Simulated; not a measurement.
Reaction (formal exchange of groups at the Si–B bond): `CN(C)B[SiH3]` + `FC1CO1` → `F[C@H]1O[C@H]1[SiH3]` + `BN(C)C`

Program: an electronic-structure code. Geometries: PBE0-D4/def2-TZVP. ΔE: electronic, gas phase. CBS: MP2 limit from def2 TZ/QZ plus the TZ coupled-cluster correction, frozen cores. One conformer a species, not always the lowest.

```
               species  CCSD(T)/CBS(def2) energy (Eh)
        `CN(C)B[SiH3]`                     -450.71054
              `FC1CO1`                     -252.81736
`F[C@H]1O[C@H]1[SiH3]`                     -543.09368
              `BN(C)C`                     -160.43703
```

(1) Work out ΔE.

Largest T1 diagnostic among the species: 0.013.

## Answers

(1) ΔE = (-543.09368) + (-160.43703) − (-450.71054) − (-252.81736) = -0.00281 Eh = -1.8 kcal/mol.

In def2-TZVPP, CCSD(T) changes the Hartree–Fock value by +2.3 kcal/mol (the triples alone add +0.2 kcal/mol) and MP2 changes it by +1.0 kcal/mol.

Wall-clock times of runs on species here: PBE0-D4/def2-TZVP vibrational analysis (2 runs), 99 s to 5 min each. They ran on 2 threads (processor not recorded). Development build of the program.
